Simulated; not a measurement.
Coupled-cluster run, C$_{2}$H$_{7}$BSi, SMILES `[SiH3]B1CC1`.

```yaml
crystal:
  periodic: [false, false, false]
  atoms:
    - {symbol: Si, position_ang: [-0.915105, 1.526236, -0.798795]}
    - {symbol: B, position_ang: [0.000906, -0.010473, 0.054897]}
    - {symbol: C, position_ang: [0.301350, -0.926073, 1.245768]}
    - {symbol: C, position_ang: [0.971010, -1.189596, -0.096485]}
    - {symbol: H, position_ang: [-1.766653, 1.009683, -1.908244]}
    - {symbol: H, position_ang: [-1.777195, 2.320022, 0.117359]}
    - {symbol: H, position_ang: [0.103215, 2.439938, -1.389666]}
    - {symbol: H, position_ang: [-0.461139, -1.621999, 1.584994]}
    - {symbol: H, position_ang: [0.914135, -0.550688, 2.060888]}
    - {symbol: H, position_ang: [0.659379, -2.062689, -0.663248]}
    - {symbol: H, position_ang: [2.035498, -0.991259, -0.186970]}
basis:
  gaussian: {orbitals: def2-TZVPP}
correlation: {method: ccsd_t}
output: {orbitals: {seedname: orbitals}}
```

```sh
$ dft run in.yaml --threads 2 --pin off --events-out ev --progress --plain --max-ram 4352MiB
```

The program prints (abridged):

```
Functional definition: HF
  name "HF"
  cite "Fock, Z. Phys. 61, 126 (1930) doi:10.1007/BF01340294"
  parent pbe
  exchange = exact_x
  correlation = 0
1340 factors; integrals over basis functions are off by at most 9.9e-4 eV
mean field evaluation 1: about -10701.1526 eV, gradient 3.6e1 eV
mean field evaluation 2: about -10701.3240 eV, gradient 3.6e1 eV
mean field evaluation 4: about -10705.1413 eV, gradient 3.7e0 eV
mean field evaluation 8: about -10705.2069 eV, gradient 1.2e-1 eV
mean field -10705.20696416 eV, -393.4090996830 hartree, gradient 2.8e-6 eV, S^2 0.000000; 0 other end points of the search recorded, 0 dependent functions left out
8 core orbitals not correlated: weight in the atoms' cores, before any rotation towards them, 1.000 or more for the frozen orbitals, at most 0.000 for the correlated occupied ones
reference -10705.20696416 eV, -393.4090996830 hartree; 11, 11 occupied and 214, 214 virtual orbitals, 1340 factors
second order -15.18398394 eV of doubles, -0.00000000 eV of singles
cycle   1  -16.08371737 eV  change   -9.0e-1 eV  update   8.7e-2
cycle   2  -16.54707469 eV  change   -4.6e-1 eV  update   2.7e-2
cycle   3  -16.60372418 eV  change   -5.7e-2 eV  update   1.1e-2
cycle   4  -16.59783056 eV  change    5.9e-3 eV  update   3.2e-3
cycle   5  -16.59749804 eV  change    3.3e-4 eV  update   1.2e-3
cycle   6  -16.59721474 eV  change    2.8e-4 eV  update   3.8e-4
cycle   7  -16.59708608 eV  change    1.3e-4 eV  update   1.3e-4
cycle   8  -16.59710898 eV  change   -2.3e-5 eV  update   4.8e-5
cycle   9  -16.59711423 eV  change   -5.3e-6 eV  update   1.5e-5
perturbative correction -0.66387730 eV, -0.0243970406 hartree
Total energy: -10722.46795569 eV, -394.0434294218 hartree
```

It took 8.3 min on 2 threads of an Arm Neoverse V1 on a shared host, with 1.7 GiB of host memory at the peak.

The correlation energy is -17.261 eV, 3.8 % of it from (T); the T1 diagnostic reads 0.0116.
